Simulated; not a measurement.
Species: Ce40+. Configuration: [Ar]. Calculated with a radial shooting solver on a logarithmic mesh with Libxc functionals: Dirac Kohn-Sham, LDA (Slater exchange, Perdew-Zunger correlation), spin-unpolarised, spherical densities, point nucleus.

Spin-orbit splittings of the eigenvalues, e(l+1/2) - e(l-1/2), with zeta = 2 splitting/(2l+1) and mean radii in bohr:

shell  occ.  splitting (eV)  zeta (eV)  <r> j=l-1/2  <r> j=l+1/2
2p        6           453.7      302.5      0.08710      0.09310
3p        6           110.9      73.91       0.2431       0.2525
3d        0           26.17      10.47       0.2191       0.2221

Time and hardware: the calculation behind this took 0.06 s on one thread (processor not recorded).
